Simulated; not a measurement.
`BC(=O)CO` + `[SiH3]S` → `BS[SiH3]` + `O=CCO`  (ligand exchange at a B–C bond)

Computed with an electronic-structure code on PBE0-D4/def2-TZVP structures; ΔE is electronic, products minus reactants. CCSD(T)/CBS adds triple-zeta CCSD(T) − MP2 to the extrapolated MP2 energy (def2 sets, frozen cores). Each species was taken in one conformer, which may not be the lowest. Close contacts that the SMILES don't draw, and that count in the energies: O···B 1.73 Å in `BC(=O)CO`.

`BC(=O)CO`:

Z-matrix (Å, degrees):
```
B
O 1 1.731
C 1 1.603 2 82.1
H 1 1.198 2 106.8 3 -118.4
H 1 1.204 2 106.3 3 115.7
C 2 1.467 1 90.8 3 -3.6
H 2 0.962 1 113.0 3 -117.8
O 3 1.198 1 140.0 2 -176.9
H 6 1.091 2 111.4 1 -114.3
H 6 1.090 2 109.0 1 123.1
```

`[SiH3]S`:

Cartesian coordinates in Å:
```
Si 0.430 -0.235 0.195
S -1.609 0.401 0.145
H 0.752 -1.131 -0.945
H 0.567 -0.973 1.473
H 1.364 0.919 0.174
H -1.504 1.020 -1.043
```

`BS[SiH3]`:

Z-matrix (Å, degrees):
```
Si
S 1 2.156
H 1 1.482 2 109.9
H 1 1.483 2 107.0 3 -119.4
H 1 1.482 2 109.9 3 121.2
B 2 1.775 1 99.5 3 -60.7
H 6 1.192 2 116.9 1 180.0
H 6 1.195 2 121.4 1 0.0
```

`O=CCO`:

Cartesian coordinates in Å:
```
O 0.938 -1.393 -0.392
C 0.245 -0.488 -0.775
C -0.340 0.511 0.173
O 0.015 0.253 1.489
H 0.008 -0.352 -1.849
H -0.005 1.510 -0.149
H -1.433 0.498 0.038
H 0.574 -0.538 1.463
```

| species | HF/CBS(def2) energy (Eh) |
| --- | --- |
| `BC(=O)CO` | -253.12565 |
| `[SiH3]S` | -688.86195 |
| `BS[SiH3]` | -714.14781 |
| `O=CCO` | -227.88007 |

(1) Work out ΔE.

Largest T1 diagnostic among the species: 0.014.

Answers

(1) ΔE = (-714.14781) + (-227.88007) − (-253.12565) − (-688.86195) = -0.04028 Eh = -105.8 kJ/mol. CCSD(T)/CBS gives -89.7 kJ/mol.

In def2-TZVPP, CCSD(T) changes the Hartree–Fock value by +17.8 kJ/mol (the triples alone add +0.9 kJ/mol) and MP2 changes it by +14.5 kJ/mol. Leaving LDA and LC-ωPBE aside and taking each functional with its dispersion term where it has one, the values, not all of them listed here, spread over 11.8 kJ/mol, from BHLYP-D4 to ωB97M-V. LDA lies +11.2 kJ/mol from PBE without D4.

Wall times of runs on species here (6 to 10 atoms): BHLYP-D4/def2-TZVPP single point (4 runs), 1.9 to 4.2 s each; LC-wPBE/def2-TZVPP single point (3 runs), 1.9 to 4 s each; B97M-V/def2-TZVPP single point (4 runs), 4.8 to 15 s each; wB97M-V/def2-TZVPP single point (4 runs), 6.5 to 17 s each; CCSD(T)/def2-TZVPP single point (4 runs), 8 s to 3.3 min each; PBE0-D4/def2-TZVP vibrational analysis (4 runs), 28 s to 3.2 min each. They ran on 2 threads of Arm Neoverse V1 or Arm Neoverse V2 (where recorded). Some hosts were shared with other jobs. The program was a development build.
